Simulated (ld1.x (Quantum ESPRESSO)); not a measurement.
## O RRKJ: all-electron and pseudo phase curves

- Element: oxygen (O)
- Generator: ld1.x (Quantum ESPRESSO) 7.5
- Type: norm-conserving RRKJ (Kleinman–Bylander form)
- Functional: PBE
- Relativity: scalar-relativistic
- Frozen core: [He]
- Valence charge: 6
- Reference configuration: 2s2 2p3 (charge +1)
- Partial waves: 2s (bound): rc 0.80 bohr; 2p (bound): rc 1.85 bohr
- Local potential: all-electron potential smoothed inside 1.10 bohr (lloc = -1)
- Core correction: none
- rho0: 0.01

The phase is arctan(r·u′/u) with u = r·R(r), unwrapped; energies in Ry, scanned from -5 to 5 Ry. A pole is an energy at which the radial function vanishes at the test radius. The pseudo phase is shifted by a multiple of π to meet the all-electron one at the reference energy, and phase errors are pseudo minus all-electron; the curves can meet again beyond the range given. Levels narrower than the energy grid can be missing from the lists of poles.

Q: For each channel, where are the poles, and over which energies does the pseudopotential scatter like the atom?

A:

| channel | radius (bohr) | reference energy (Ry) | poles, all-electron | poles, pseudo | unbroken range about the reference energy with phases within 0.05 rad | phase error 1 Ry above the reference energy (rad) |
| --- | --- | --- | --- | --- | --- | --- |
| s | 1.99 | -2.92 | -2.49 | -2.49 | the whole range | -0.000 |
| p | 1.99 | -1.80 | -1.34 | -1.34 | below 0.7 | +0.008 |

Phases in the s channel:

```tsv
E (Ry)	all-electron	pseudo
-5.00	1.265	1.265
-4.74	1.244	1.244
-4.48	1.215	1.215
-4.22	1.175	1.174
-3.96	1.112	1.112
-3.70	0.997	0.997
-3.44	0.720	0.720
-3.18	-0.204	-0.205
-2.92	-1.184	-1.184
-2.66	-1.483	-1.483
-2.40	-1.606	-1.606
-2.14	-1.677	-1.677
-1.88	-1.726	-1.726
-1.62	-1.765	-1.765
-1.36	-1.799	-1.799
-1.10	-1.832	-1.832
-0.84	-1.865	-1.865
-0.58	-1.901	-1.901
-0.32	-1.941	-1.941
-0.06	-1.988	-1.988
0.20	-2.044	-2.045
0.46	-2.115	-2.116
0.72	-2.207	-2.209
0.98	-2.332	-2.334
1.24	-2.505	-2.509
1.50	-2.746	-2.752
1.76	-3.061	-3.069
2.02	-3.410	-3.418
2.28	-3.720	-3.728
2.54	-3.956	-3.962
2.80	-4.124	-4.129
3.06	-4.245	-4.249
3.32	-4.334	-4.337
3.58	-4.401	-4.404
3.84	-4.454	-4.456
4.10	-4.496	-4.498
4.36	-4.531	-4.533
4.62	-4.561	-4.562
4.88	-4.586	-4.588
```

The calculation behind this took 1.9 s of wall time on one thread (processor not recorded).
